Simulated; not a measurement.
A set of 12 reactions (redistribution), with CCSD(T)/CBS values in kJ/mol:

```tsv
reaction	ΔE
`CC[Se]BF` + `[SiH3]C1N[SiH2]1` → `FBC1N[SiH2]1` + `CC[Se][SiH3]`	-10.9
`[OH][GeH2][OH]` + `C[O][GeH]([Cl])[S]C` → `C[O][GeH]([OH])[OH]` + `C[S][GeH2][Cl]`	-13.3
`C[Se][GaH2]` + `C=[C](O)[AlH2]` → `C=C(O)[Se][GaH2]` + `[CH3][AlH2]`	-7.5
`B[SiH2]N[SiH2]F` + `OCS[SiH3]` → `BSCO` + `F[SiH2]N[SiH2][SiH3]`	-79.4
`FBO[SiH2][SiH3]` + `[OH][Al]1[O][SiH2]1` → `O[SiH2]OBF` + `[SiH3][Al]1[O][SiH2]1`	5.4
`C[SiH2]SB(O)O` + `P[TeH]` → `OB(O)[TeH]` + `C[SiH2]SP`	55.1
`C[N](C)[In]([OH])[F]` + `C[N](C)[SnH2][OH]` → `[OH][In]([OH])[F]` + `C[N](C)[SnH2][N](C)C`	17.3
`FBO[SiH2][SiH3]` + `CO[SiH2]N` → `COBF` + `N[SiH2]O[SiH2][SiH3]`	-21.6
`C[O][GeH2][CH3]` + `BC[SiH](F)Cl` → `C[O][GeH2][Cl]` + `BC[SiH](C)F`	22.0
`C[N](C)[In]([OH])[F]` + `[SH][Zn][Cl]` → `[OH][In]([F])[SH]` + `C[N](C)[Zn][Cl]`	11.5
`B[SiH2]N[SiH2]F` + `C[SiH](Cl)[SnH3]` → `B[SiH](Cl)[SnH3]` + `C[SiH2]N[SiH2]F`	-18.0
`BOC[SiH3]` + `[F][Zn][Cl]` → `[SiH3][Zn][Cl]` + `BOCF`	67.6
```

Program: an electronic-structure code. Geometries: PBE0-D4/def2-TZVP. ΔE: electronic, gas phase. CBS: MP2 limit from def2 TZ/QZ plus the TZ coupled-cluster correction, frozen cores. This one scheme is used for every species. Functionals use def2-TZVPP. B3LYP here is the variant with VWN-RPA as its local correlation; programs differ in this. def2 core potentials past Kr. For Ga, Ge, In, Se, Sn, Te outer-core shells are correlated without core-valence functions, which leaves a few kJ/mol of doubt a bond. Scalar relativity is left out up to krypton. One conformer a species, not always the lowest. Close contacts that the SMILES don't draw, and that count in the energies: Ga···O 2.18 Å in `C=C(O)[Se][GaH2]`.

(1) Give the mean, mean absolute and largest difference (level minus CCSD(T)/CBS, kJ/mol) for: PBE-D4, B3LYP-D4, ωB97X-V, PBE, r2SCAN, B3LYP, HF/def2-TZVPP, MP2/def2-TZVPP, SCS-MP2/def2-TZVPP, CCSD/def2-TZVPP, HF/def2-QZVPP, MP2/def2-QZVPP, HF/CBS(def2), CCSD/CBS(def2). (An estimate is asked.)

The largest T1 diagnostic in the set is 0.017, for `[OH][In]([OH])[F]` (customary mark 0.02).

CCSD(T)/CBS is a level of theory with its own doubt, and the functionals carry their triple-zeta basis error, so these figures describe this set and don't rank the functionals.

Answers

(1) The program gave:
```json
{"level": "PBE-D4", "mean": "-5.4", "mean absolute": "6.9", "largest": "-25.6"}
{"level": "B3LYP-D4", "mean": "-2.3", "mean absolute": "4.8", "largest": "-16.0"}
{"level": "ωB97X-V", "mean": "-0.6", "mean absolute": "4.4", "largest": "15.6"}
{"level": "PBE", "mean": "-5.7", "mean absolute": "7.8", "largest": "-28.0"}
{"level": "r2SCAN", "mean": "-3.7", "mean absolute": "4.5", "largest": "-19.0"}
{"level": "B3LYP", "mean": "-2.8", "mean absolute": "6.6", "largest": "-19.9"}
{"level": "HF/def2-TZVPP", "mean": "0.8", "mean absolute": "10.6", "largest": "43.3"}
{"level": "MP2/def2-TZVPP", "mean": "-2.1", "mean absolute": "3.1", "largest": "-10.9"}
{"level": "SCS-MP2/def2-TZVPP", "mean": "-1.0", "mean absolute": "1.9", "largest": "-8.8"}
{"level": "CCSD/def2-TZVPP", "mean": "-1.3", "mean absolute": "3.2", "largest": "8.8"}
{"level": "HF/def2-QZVPP", "mean": "1.6", "mean absolute": "9.9", "largest": "43.1"}
{"level": "MP2/def2-QZVPP", "mean": "-0.6", "mean absolute": "3.2", "largest": "-8.1"}
{"level": "HF/CBS(def2)", "mean": "1.7", "mean absolute": "9.8", "largest": "43.1"}
{"level": "CCSD/CBS(def2)", "mean": "0.8", "mean absolute": "1.6", "largest": "8.0"}
```

Wall-clock times of runs on species here (3 to 21 atoms): PBE-D4/def2-TZVPP single point (45 runs), 0.8 to 5 s each on 2 to 8 threads, plus one NVIDIA H100 GPU for 6 of the runs; B3LYP-D4/def2-TZVPP single point (45 runs), 1.1 to 15 s each on 2 to 8 threads, plus one NVIDIA H100 GPU for 6 of the runs; wB97X-V/def2-TZVPP single point (45 runs), 2.1 to 18 s each on 2 to 8 threads, plus one NVIDIA H100 GPU for 6 of the runs; CCSD(T)/def2-QZVPP single point (3 runs), 9.5 s to 6.2 min each on 2 threads, plus one NVIDIA H100 GPU for 2 of the runs; PBE0-D4/def2-TZVP relaxation (45 runs), 4.3 s to 3 min each on 2 to 8 threads, plus one NVIDIA H100 GPU for 8 of the runs; PBE0-D4/def2-TZVP vibrational analysis (30 runs), 14 s to 3.4 min each on 2 to 8 threads. They ran on various AMD EPYC, Arm Neoverse and Intel Xeon processors (where recorded). Some hosts and some GPUs were shared with other jobs. The program was a development build.
